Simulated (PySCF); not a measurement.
Simulated C 1s region for `C=CC[Si@H]1CC[SiH2]N1`, binding energy against the vacuum level.

Every computed line was given a Gaussian of 0.5 eV full width at half maximum and an area set by the number of equivalent atoms; the highest printed point is 100. Computed, not measured: delta-SCF UKS SCAN, pcX-2 on the ionised atom, pcseg-1 elsewhere, spin-free X2C in PySCF 2.14.0.

binding energy (eV), intensity and a bar:
```
    289.0          0 
    289.1          0 
    289.2          1 
    289.3          3 #
    289.4          9 ###
    289.5         19 ######
    289.6         34 ##########
    289.7         55 #################
    289.8         77 #######################
    289.9         94 ############################
    290.0        100 ##############################
    290.1         92 ############################
    290.2         76 #######################
    290.3         58 #################
    290.4         45 #############
    290.5         34 ##########
    290.6         23 #######
    290.7         14 ####
    290.8          7 ##
    290.9          3 #
    291.0          1 
    291.1          0
```

Task: Count the maxima, the lines and the sites behind this envelope.

Result: The curve has 1 maximum (at 290.0 eV). Under it lie 5 lines from 5 inequivalent carbon sites. At this width some lines have no maximum of their own.

Task: Decompose the envelope and assign each component. Numbering: `[CH2:1]=[CH:2][CH2:3][Si@H:4]1[CH2:5][CH2:6][SiH2:7][NH:8]1`.

Result: 
```json
{"position (eV)": "289.75", "relative area": "1", "line": "C 1s", "atoms": "C1", "environment": "terminal =CH2 carbon"}
{"position (eV)": "289.98", "relative area": "1", "line": "C 1s", "atoms": "C5", "environment": "sp3 carbon bound to silicon"}
{"position (eV)": "290.03", "relative area": "1", "line": "C 1s", "atoms": "C3", "environment": "sp3 carbon bound to silicon"}
{"position (eV)": "290.04", "relative area": "1", "line": "C 1s", "atoms": "C6", "environment": "sp3 carbon bound to silicon"}
{"position (eV)": "290.44", "relative area": "1", "line": "C 1s", "atoms": "C2", "environment": "alkene CH carbon"}
```

Task: What are the centre and the root-mean-square width of the whole band?

Result: The area-weighted mean of the lines is 290.05 eV. Their own spread about it is 0.22 eV (rms) and each Gaussian has σ = 0.5/2.355 = 0.21 eV; the variances add, which gives 0.31 eV.

The listed C 1s values span 0.69 eV, from C1 (bonded to C (double bond) and 2 H) to C2 (bonded to C (double bond), C and H). The values 290.03 and 290.04 eV lie too close for their order to be trusted.

The curve has no shake-up lines and no vibrational structure. Geometry: PBE0-D3(BJ)/def2-SVP, one conformer, isolated molecule.

Cost: the PySCF run behind this (21 atoms in its input) took 3 min of wall time on one thread of Intel Xeon Platinum 8488C, with a peak memory of 0.68 GiB. The host was shared with other jobs, which can slow a run.
